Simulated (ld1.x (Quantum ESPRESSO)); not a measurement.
# Pseudopotential generation for Zn: PAW, PBE, scalar-relativistic.

```json
{"Element": "zinc", "Generator": "ld1.x (Quantum ESPRESSO) 7.5", "Type": "PAW", "Functional": "PBE", "Relativity": "scalar-relativistic", "Frozen core": "[Ar]", "Valence charge": "12", "Reference configuration": "3d10 4s1.5 4p0.5", "Partial waves": "4s (bound): rcut 1.65, rcutus 1.85 bohr; 4s channel at 4.25 Ry: rcut 1.65, rcutus 1.85 bohr; 4p (bound): rcut 1.65, rcutus 2.05 bohr; 4p channel at 0.45 Ry: rcut 1.65, rcutus 2.05 bohr; 3d (bound): rcut 1.10, rcutus 1.45 bohr; 3d channel at 2.3 Ry: rcut 1.10, rcutus 1.45 bohr", "Local potential": "all-electron potential smoothed inside 1.25 bohr (lloc = -1)", "Core correction": "a·sin(br)/r model core, default radius (core density twice the valence density)", "Augmentation charge": "PSQ, inside the norm-conserving radii"}
```

All-electron outer shells of the reference configuration (PBE, scalar-relativistic, ld1.x):

| shell | level (eV) | outermost node (bohr) | outermost maximum (bohr) |
| --- | --- | --- | --- |
| 3s | -130.43 | 0.28 | 0.59 |
| 3p | -84.60 | 0.25 | 0.59 |
| 3d | -11.31 | – | 0.57 |
| 4s | -6.75 | 0.85 | 2.06 |
| 4p | -1.66 | 0.92 | 2.96 |

Question: Does the generator finish with these settings?

Answer: Yes, a potential is produced and its reference levels are reproduced.

Question: Estimate the cutoffs (Ry, on a coarse ladder) from which the occupation-weighted sum of valence levels, in a spherical-Bessel basis at the reference potential, stays within 10 and 1 mRy of its value at 400 Ry.

Answer: 50 Ry and 90 Ry.

Question: Does the potential have ghost states?

Answer: No extra level below or beside the all-electron valence levels (s, p, d, f tested).

Question: Is the overlap operator S = 1 + Σ q|β⟩⟨β| positive definite (Bessel basis up to 400 Ry)?

Answer: Yes: its lowest eigenvalue is 0.17 (d channel).

Question: Which valence shell sets the plane-wave cutoff?

Answer: 3d: its level needs 50 Ry to come within 1 mRy, against 10 Ry for 4s.

Question: Tests: 3d10 4s2 4p0; 3d10 4s1 4p0; 3d10 4s0 4p0; 3d10 4s0 4p1; 3d9 4s2 4p0; 3d10 4s1 4p1; 3d9 4s2 4p1. Which has the largest error in its energy relative to the reference configuration, and how large is it?

Answer: 3d9 4s2 4p1, with -127 meV (all-electron minus pseudo) on +9.76 eV.

The calculation behind this took 2.5 s of wall time on one thread (processor not recorded).
